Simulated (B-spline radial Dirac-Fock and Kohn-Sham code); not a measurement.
# Radiative decay of the 3p3/2 hole in Rn⁷⁺

System: Rn⁷⁺, [Xe] 4f14 5d10 6s1.

The run's input, task.json:

```json
{"items": [{
  "Z": 86,
  "q": 7,
  "cfg": [[1, 0, 2], [2, 0, 2], [2, 1, 6], [3, 0, 2], [3, 1, 6], [3, 2, 10], [4, 0, 2], [4, 1, 6], [4, 2, 10], [4, 3, 14], [5, 0, 2], [5, 1, 6], [5, 2, 10], [6, 0, 1]],
  "A": 222,
  "rrms": 5.6915,
  "do": ["binding", "quiet", "decay"],
  "holes": ["K", "L1", "L2", "L3", "M1", "M2", "M3", "M4", "M5", "N1", "N2", "N3", "N4", "N5", "N6", "N7"]
}]}
```

Run with: `python xray_run.py task.json out`

These are calculated numbers from a radial B-spline solver; the model is one-electron (LDA, Dirac) transition rates at Dirac-Fock energies.

```tsv
line	multipole	energy (eV)	rate (s⁻¹)	share (%)
M3-M4	E1	522.0	2.13e+11	0.155
M3-M5	E1	650.0	3.92e+12	2.84
M3-N1	E1	2438.9	2.08e+13	15.1
M3-N2	E2	2582.5	6.38e+10	0.0462
M3-N3	E2	2739.9	5.35e+10	0.0388
M3-N4	E1	2972.3	1.03e+13	7.49
Mγ (M3-N5)	E1	3001.6	7.91e+13	57.3
M3-N6	E2	3307.4	1.59e+11	0.115
M3-N7	E2	3314.2	9.44e+11	0.684
M3-O1	E1	–	4.95e+12	3.58
M3-O4	E1	3491.7	1.93e+12	1.40
M3-O5	E1	3496.3	1.50e+13	10.9
M3-P1	E1	3532.1	5.74e+11	0.416
```

The listed lines hold 100.0 % of the radiative rate. A dash stands for an energy that rests on an unreliable hole state. The radiative width is 0.0909 eV in the length form and 0.0902 eV in the velocity form; the two differ because the transition energies are not eigenvalue differences of the potential that gave the orbitals.
